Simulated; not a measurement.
Species: CH3NSi2, SMILES `N#C[Si][SiH3]` (charge 0, multiplicity 3).

Problem. Give a relaxed geometry from PBE0-D3(BJ)/def2-TZVP.

Solution. This is not unique; one that fits is the end point of this relaxation (other conformers can exist; outside a Z-matrix the atoms follow the SMILES, hydrogens last).
Z-matrix (Å, degrees):
```
Si
H 1 1.4826
H 1 1.4848 2 110.57
H 1 1.4848 2 110.58 3 122.67
Si 1 2.3275 2 105.80 3 -118.67
C 5 1.8134 1 117.96 2 -179.86
N 6 1.1597 1 147.07 2 -179.81
```
